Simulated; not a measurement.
Results of a calculation; reference values are marked as such.
All-electron atom: Rg26+ in [Xe] 4f14 5d(3/2: 4, 5/2: 5) 5f(5/2: 6, 7/2: 0) 6s2 (not the ground configuration).

Code: a radial shooting solver on a logarithmic mesh with Libxc functionals. Model: Dirac Kohn-Sham, relativistic LDA (MacDonald-Vosko exchange, VWN5 correlation), spin-unpolarised, spherical densities, finite nucleus; Fermi nuclear charge, rms radius 6.05 fm (estimated from 0.836 A^(1/3) + 0.57 fm).

Energy parts (hartree):
total: -45761.9589
kinetic: 64317.6833
electron-nucleus: -123802.1355
Hartree: 14215.7673
exchange-correlation: -493.2741

Orbitals (lengths in bohr, moments of r in powers of bohr; <r^-3> diverges for s and p1/2):
orbital  occ.  eigenvalue (hartree)       <r^4>      <r^2>  <r^-3>
1s1/2       2             -6824.688   6.776e-08  0.0001474       -
2s1/2       2             -1400.662   8.179e-06   0.002095       -
2p1/2       2             -1364.972   4.287e-06   0.001356       -
2p3/2       4             -994.0157  0.00001238   0.002501   70630
3s1/2       2             -392.7619   0.0002931    0.01380       -
3p1/2       2             -375.3778   0.0002365    0.01205       -
3p3/2       4             -285.6832   0.0005072    0.01799   19140
3d3/2       4             -258.5293   0.0003046    0.01315    3477
3d5/2       6             -242.8767   0.0003702    0.01466    2339
4s1/2       2             -128.8414    0.005466    0.06182       -
4p1/2       2             -120.3553    0.005258    0.05993       -
4p3/2       4             -94.71986     0.01011    0.08373    5625
4d3/2       4             -81.51273    0.009519    0.07927    1001
4d5/2       6             -77.27957     0.01114    0.08601   649.3
4f5/2       6             -59.88799    0.009002    0.07330   177.4
4f7/2       8             -58.63299    0.009680    0.07623   161.1
5s1/2       2             -50.24362     0.07431     0.2325       -
5p1/2       2             -46.41264     0.07990     0.2396       -
5p3/2       4             -38.66546      0.1434     0.3225    1727
5d3/2       4             -32.95658      0.1730     0.3500   287.9
5d5/2       5             -31.75751      0.1979     0.3749   185.9
6s1/2       2             -25.07717      0.7471     0.7498       -
5f5/2       6             -24.76569      0.2747     0.4323   43.69
5f7/2       0             -24.46112      0.2900     0.4447   39.64

The highest occupied level is 5f5/2 at -673.91 eV. Summed over all electrons, <r^2> = 12.34 bohr^2, which gives a Langevin (diamagnetic) susceptibility term of -9.78 x 10^-6 cm^3/mol. The density falls to 0.001 e/bohr^3 at r = 1.66 bohr.

Time and hardware: the run behind this took 0.15 s on one thread (processor not recorded).
